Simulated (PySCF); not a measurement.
Compound: C₅H₈F₂OS₂.
SMILES with atom numbers: `[F:1][CH:2]([F:3])[O:4][CH:5]1[S:6][CH2:7][CH2:8][CH2:9][S:10]1`

Cartesian coordinates in Å at the GFN2-xTB level; atoms count from 1:
```
atom  x, y, z in Å
F1     3.384   -0.055    0.919
C2     3.019   -0.753   -0.189
F3     4.118   -0.903   -0.925
O4     2.109   -0.062   -0.922
C5     0.871    0.119   -0.315
S6     0.004   -1.487   -0.057
C7    -1.414   -0.798    0.861
C8    -2.229    0.176    0.026
C9    -1.488    1.470   -0.273
S10   -0.073    1.222   -1.405
H11    2.669   -1.746    0.152
H12    0.960    0.595    0.672
H13   -1.027   -0.327    1.767
H14   -2.009   -1.667    1.136
H15   -2.512   -0.303   -0.913
H16   -3.142    0.418    0.576
H17   -2.136    2.172   -0.794
H18   -1.115    1.938    0.640
```

Probes without a nucleus sit at each ring's centroid and 1 Å off its mean plane on both sides; NICS is minus the shielding there, NICSzz its component along the normal. Level: GIAO PBE0/pcSseg-1 (PySCF, non-relativistic, gas phase) on the GFN2-xTB geometry, one conformer.

Ring bond lengths (Å), with Mayer bond orders in brackets: C5–S6 1.843 (0.96), S6–C7 1.824 (0.99), C7–C8 1.521 (1.01), C8–C9 1.521 (1.01), C9–S10 1.830 (0.99), S10–C5 1.815 (0.97).

Q: Give the NICS values of each ring in ppm.

A: 
```csv
ring,type,NICS(0),"NICS(1), two faces","NICS(1)zz, two faces",rms pucker (Å),"centre to ring atoms, mean (Å)"
C5–S6–C7–C8–C9–S10,6-membered ring with 2 S; formal bonds all single,-3.5,-1.4 / -3.2,5.0 / 2.9,0.32,1.63
```

Q: What can be read from them?

A: 
- C5–S6–C7–C8–C9–S10: mean NICS(1)zz 3.9 ppm, deshielded. C5, C7, C8, C9 have four or more neighbours; no verdict on aromaticity is drawn.

Q: What is the mean of the two in-plane components of NICS at the first NICS(1) probe listed for ring C5–S6–C7–C8–C9–S10, 1 Å off the ring?

A: The isotropic value is a third of the trace: (3 × -1.4 − (5.0))/2 = -4.6 ppm.

Q: List the ring angles and the Hirshfeld charges of the ring atoms.

A: 
- C5–S6–C7–C8–C9–S10: C5 111.7° (+0.026 e), S6 96.1° (-0.016 e), C7 112.4° (-0.068 e), C8 113.1° (-0.077 e), C9 112.5° (-0.069 e), S10 96.5° (-0.001 e); sum 642.3° against 720° for a flat convex ring.

Run time: the PBE0/pcSseg-1 NMR shielding run behind this (18 atoms in its input) took 46 s on one thread (processor not recorded).
